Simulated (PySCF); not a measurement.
GeSe⁺: script and output

Input:

```python
from pyscf import gto, scf, tdscf

mol = gto.M(
    atom='Ge 0 0 0; Se 0 0 2.138',
    basis='cc-pvdz',
    charge=1,
    spin=1,
    symmetry=True,
    verbose=4,
)
mf = scf.UHF(mol)
mf = mf.newton()
mf.kernel()
td = tdscf.TDHF(mf)
td.nstates = 5
td.kernel()
td.analyze()
mf.dip_moment()
print('orbital energies (hartree):', [e[max(0, n-3):n+3].round(4) for e, n in zip(mf.mo_energy, mol.nelec)])
```

```bash
$ python input.py
```

It prints (some set-up lines and the per-cycle HOMO/LUMO lines with their warnings removed):

```
PySCF version 2.14.0

[INPUT] verbose = 4
[INPUT] num. atoms = 2
[INPUT] num. electrons = 65
[INPUT] charge = 1
[INPUT] spin (= nelec alpha-beta = 2S) = 1
[INPUT] symmetry True subgroup None
[INPUT] Mole.unit = angstrom
[INPUT] Symbol           X                Y                Z      unit          X                Y                Z       unit  Magmom
[INPUT]  1 Ge     0.000000000000   0.000000000000   0.000000000000 AA    0.000000000000   0.000000000000   0.000000000000 Bohr   0.0
[INPUT]  2 Se     0.000000000000   0.000000000000   2.138000000000 AA    0.000000000000   0.000000000000   4.040234454320 Bohr   0.0

nuclear repulsion = 269.291302844228
point group symmetry = Coov
symmetry origin: [0.        0.        2.0813329]
symmetry axis x: [1. 0. 0.]
symmetry axis y: [0. 1. 0.]
symmetry axis z: [0. 0. 1.]
num. orbitals of irrep A1 = 22
num. orbitals of irrep E1x = 12
num. orbitals of irrep E1y = 12
num. orbitals of irrep E2x = 4
num. orbitals of irrep E2y = 4
number of shells = 12
number of NR pGTOs = 154
number of NR cGTOs = 54
basis = cc-pvdz
ecp = {}
Freeze 0 electrons in irreps []
    65 free electrons in irreps A1 E1x E1y E2x E2y

******** <class 'pyscf.soscf.newton_ah.SecondOrderSymAdaptedUHF'> ********
method = SecondOrderSymAdaptedUHF
initial guess = minao
damping factor = 0
level_shift factor = 0
DIIS = <class 'pyscf.scf.diis.CDIIS'>
diis_start_cycle = 1
diis_space = 8
diis_damp = 0
SCF conv_tol = 1e-09
SCF conv_tol_grad = None
SCF max_cycles = 50
direct_scf = True
direct_scf_tol = 1e-13
number electrons alpha = 33  beta = 32
******** <class 'pyscf.scf.uhf_symm.SymAdaptedUHF'> Newton solver flags ********
SCF tol = 1e-09
conv_tol_grad = None
max. SCF cycles = 50
direct_scf = True
direct_scf_tol = 1e-13
max_cycle_inner = 12
max_stepsize = 0.05
ah_start_tol = 1e+09
ah_level_shift = 0
ah_conv_tol = 1e-12
ah_lindep = 1e-14
ah_start_cycle = 1
ah_max_cycle = 40
ah_grad_trust_region = 2.5
kf_interval = 4
kf_trust_region = 5
canonicalization = True
Set conv_tol_grad to 3.16228e-05

Initial guess E= -4474.75651026809  |g|= 0.291872
macro= 0  E= -4474.84106837714  delta_E= -0.0845581  |g|= 0.0462087  3 KF 12 JK
macro= 1  E= -4474.84944202646  delta_E= -0.00837365  |g|= 0.00255551  4 KF 14 JK
macro= 2  E= -4474.84944739841  delta_E= -5.37195e-06  |g|= 0.000188141  2 KF 11 JK
macro= 3  E= -4474.8494473984  delta_E= 9.09495e-13  |g|= 1.05643e-05  1 KF 2 JK
Canonicalize SCF orbitals
macro X = 4  E=-4474.8494473984  |g|= 1.05643e-05  total 11 KF 44 JK
converged SCF energy = -4474.8494473984  <S^2> = 0.79841039  2S+1 = 2.0478383

******** <class 'pyscf.tdscf.uhf.TDHF'> for <class 'pyscf.scf.uhf_symm.SymAdaptedUHF'> ********
nstates = 5
deg_eia_thresh = 1.000e-03
wfnsym = None
conv_tol = 1e-05
eigh lindep = 1e-12
eigh level_shift = 0
eigh max_cycle = 100

Traceback (most recent call last):
  File "input.py", line 16, in <module>
    td.kernel()
  File "pyscf/tdscf/uhf.py", line 968, in kernel
    self.converged, self.e, x1 = eig(
                                 ^^^^
  File "pyscf/tdscf/_lr_eig.py", line 638, in real_eig
    v_ir = np.hstack(v_ir)[idx]
           ~~~~~~~~~~~~~~~^^^^^
IndexError: index 8 is out of bounds for axis 0 with size 8
```

In short: stops with IndexError (index 8 is out of bounds for axis 0 with size 8) after the SCF.

Wall time 3.9 s on one thread of a shared host.

With symmetry on the solver can miss roots, and labels of degenerate states are those of a subgroup.
